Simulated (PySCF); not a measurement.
Isomers of C6H11PSi, mass 142.037 u with the commonest isotopes. The calculation used PBE0/pcSseg-1 in PySCF (dipole) on a GFN2-xTB geometry, gas phase. One conformer each, none proved a minimum here; rigid rotors.

Question: Order these by out-of-plane moment Σ m c² = (Ia + Ib − Ic)/2, smallest first.
A. `[CH2:1]=[CH:2][C:3]1=[C:4]([CH3:5])[P:6]1[CH2:7][SiH3:8]` with C1–C2–C3–C4 176°, C4–P6–C7–Si8 77°
B. `C#C/P=C/[Si](C)(C)C`
C. `[CH:1]#[C:2][P:3]([CH:4]=[CH2:5])[SiH:6]([CH3:7])[CH3:8]` with C2–P3–C4–C5 13°, C2–P3–Si6–C7 -70°
D. `[CH3:1][Si@@H:2]([PH2:3])[C:4]#[C:5][CH:6]1[CH2:7][CH2:8]1` with C1–Si2–P3–H 168° and 75°
E. `Cc1cc([SiH3])c(C)[pH]1`
F. `[SiH3:1][CH2:2][P:3]1[CH:4]=[CH:5][CH2:6][CH:7]=[CH:8]1` with Si1–C2–P3–C4 -48°, C2–P3–C4–C5 134°, C4–C5–C6–C7 -33°, C5–C6–C7–C8 33°, C2–P3–C8–C7 -134°

Answer: E (7.94 u·Å²), D (30.06 u·Å²), C (43.26 u·Å²), A (53.32 u·Å²), B (82.08 u·Å²), F (104.49 u·Å²).

Question: Order these by rotational constant C, largest first.
A. `[CH:1]#[C:2][P:3]([CH:4]=[CH2:5])[SiH:6]([CH3:7])[CH3:8]` with C2–P3–C4–C5 13°, C2–P3–Si6–C7 -70°
B. `[SiH3:1][CH2:2][P:3]1[CH:4]=[CH:5][CH2:6][CH:7]=[CH:8]1` with Si1–C2–P3–C4 -48°, C2–P3–C4–C5 134°, C4–C5–C6–C7 -33°, C5–C6–C7–C8 33°, C2–P3–C8–C7 -134°
C. `[CH2:1]=[CH:2][C:3]1=[C:4]([CH3:5])[P:6]1[CH2:7][SiH3:8]` with C1–C2–C3–C4 176°, C4–P6–C7–Si8 77°
D. `Cc1cc([SiH3])c(C)[pH]1`
E. `[CH3:1][Si@@H:2]([PH2:3])[C:4]#[C:5][CH:6]1[CH2:7][CH2:8]1` with C1–Si2–P3–H 168° and 75°
F. `CC1=C(C)C([SiH3])=CP1`
G. `C#C/P=C/[Si](C)(C)C`

Answer: B (989.8 MHz), A (780.7 MHz), F (746.9 MHz), D (726.7 MHz), C (697.3 MHz), G (641.6 MHz), E (471.5 MHz).

Question: Order these by rotational constant B, largest first.
A. `C#C/P=C/[Si](C)(C)C`
B. `[CH:1]#[C:2][P:3]([CH:4]=[CH2:5])[SiH:6]([CH3:7])[CH3:8]` with C2–P3–C4–C5 13°, C2–P3–Si6–C7 -70°
C. `Cc1cc([SiH3])c(C)[pH]1`
D. `[CH2:1]=[CH:2][C:3]1=[C:4]([CH3:5])[P:6]1[CH2:7][SiH3:8]` with C1–C2–C3–C4 176°, C4–P6–C7–Si8 77°
E. `[CH3:1][Si@@H:2]([PH2:3])[C:4]#[C:5][CH:6]1[CH2:7][CH2:8]1` with C1–Si2–P3–H 168° and 75°
F. `[CH3:1][SiH2:2][P:3]1[CH:4]=[CH:5][CH2:6][CH:7]=[CH:8]1` with C1–Si2–P3–C4 -171°, Si2–P3–C4–C5 124°, C4–C5–C6–C7 -26°, C5–C6–C7–C8 26°, Si2–P3–C8–C7 -123°
G. `[SiH3:1][CH2:2][P:3]1[CH:4]=[CH:5][CH2:6][CH:7]=[CH:8]1` with Si1–C2–P3–C4 -48°, C2–P3–C4–C5 134°, C4–C5–C6–C7 -33°, C5–C6–C7–C8 33°, C2–P3–C8–C7 -134°

Answer: B (1103 MHz), C (1046 MHz), G (1011 MHz), F (913.6 MHz), D (855.8 MHz), A (668.0 MHz), E (532.8 MHz).

```csv
SMILES,point group,Ia (u·Å²),Ib (u·Å²),Ic (u·Å²),κ,μa (D),μb (D),μc (D)
C[Si@@H](P)C#CC1CC1,C1,183.37,948.52,1071.77,-0.95,2.39,0.35,0.50
Cc1cc([SiH3])c(C)[pH]1,–,227.97,483.37,695.47,-0.57,0.27,0.03,0.59
C#CP(C=C)[SiH](C)C,C1,275.49,458.35,647.32,-0.39,0.74,0.18,0.95
C=CC1=C(C)P1C[SiH3],C1,240.80,590.57,724.72,-0.77,0.79,0.61,1.48
C#C/P=C/[Si](C)(C)C,Cs,195.25,756.56,787.65,-0.97,0.54,1.06,0.00
C[SiH2]P1C=CCC=C1,C1,169.60,553.15,636.04,-0.89,0.33,0.55,1.02
Cc1[pH]cc([SiH3])c1C,–,225.49,466.99,676.60,-0.55,0.28,0.93,0.64
[SiH3]CP1C=CCC=C1,near Cs,219.68,499.86,510.57,-0.97,0.28,0.85,0.04
```

Run times: 8 timed runs behind this (PBE0/pcSseg-1 NMR shielding; inputs of 19 atoms) needed 44 s to 2.1 min of wall time each (median 62 s), on one thread of various Arm Neoverse and Intel Xeon processors (where recorded). Some hosts were shared with other jobs.
